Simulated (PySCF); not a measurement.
**Correlation energy of Au (gold, neutral)**

[Xe] 4f14 5d9 6s1 6p1, one real determinant (an excited configuration). Calculation: PySCF 2.14, in x2c-TZVPPall with one added diffuse shell each of s, p, d, f type (12s8p8d4f1g, 113 functions); the spin-free X2C one-electron Hamiltonian (Gaussian nucleus). Frozen: [Xe] 4f14; 11 electrons correlated.

```
  level  correlation energy (mhartree)
   CCSD                        -289.47
    (T)                         -10.66
CCSD(T)                        -300.13
```

Diagnostics: T1 = 0.012, D1 = 0.0434, largest double amplitude 0.041.

The real determinant used has ⟨L²⟩ near 8 against 12 for a pure F term, so it mixes terms. Spin-orbit coupling, absent here, splits the open shell strongly.

Cost of the coupled-cluster step: about 18 core-seconds, for 11 correlated electrons.

The reference is one real determinant that mixes LS terms of this configuration.
